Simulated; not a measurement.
Species: neutral neodymium. Configuration: [Xe] 4f4 6s2. Calculated with a radial shooting solver on a logarithmic mesh with Libxc functionals: scalar-relativistic Kohn-Sham, LDA (Slater exchange, Perdew-Wang correlation), spin-polarised, spherical densities, point nucleus; open shells are filled with parallel spins first (spin-orbit coupling, left out, can overturn this in heavy ions).

Unscreened Slater integrals over Kohn-Sham orbitals (cm^-1). They are taken over the spin-up orbitals. Empty in this configuration: 5d.

F0(4f,4f): 190770
F2(4f,4f): 86606
F4(4f,4f): 53597
F6(4f,4f): 38357
F0(4f,6s): 59224
G3(4f,6s): 2632.0
F0(4f,5p): 133420
F2(4f,5p): 49511
G2(4f,5p): 29927
G4(4f,5p): 22212
F0(4f,5s): 149750
G3(4f,5s): 32950
F0(4f,5d): 83323
F2(4f,5d): 20502
F4(4f,5d): 10249
G1(4f,5d): 12732
G3(4f,5d): 9023.7
G5(4f,5d): 6583.7
F0(6s,6s): 45633
F0(6s,5p): 57261
G1(6s,5p): 4080.5
F0(6s,5s): 58083
G0(6s,5s): 2153.4
F0(6s,5d): 51134
G2(6s,5d): 17940
F0(5p,5p): 114880
F2(5p,5p): 61560
F0(5p,5s): 123390
G1(5p,5s): 82034
F0(5p,5d): 78642
F2(5p,5d): 33492
G1(5p,5d): 36740
G3(5p,5d): 22333
F0(5s,5s): 134620
F0(5s,5d): 81098
G2(5s,5d): 21520
F0(5d,5d): 62980
F2(5d,5d): 30655
F4(5d,5d): 19582

Derived for the open shells (J is the average intra-shell exchange parameter used in DFT+U). 4f: F4/F2 = 0.619, F6/F2 = 0.443, J = (286 F2 + 195 F4 + 250 F6)/6435 = 6964 cm^-1.

Timing: the run behind this needed 0.32 s on one thread (processor not recorded).
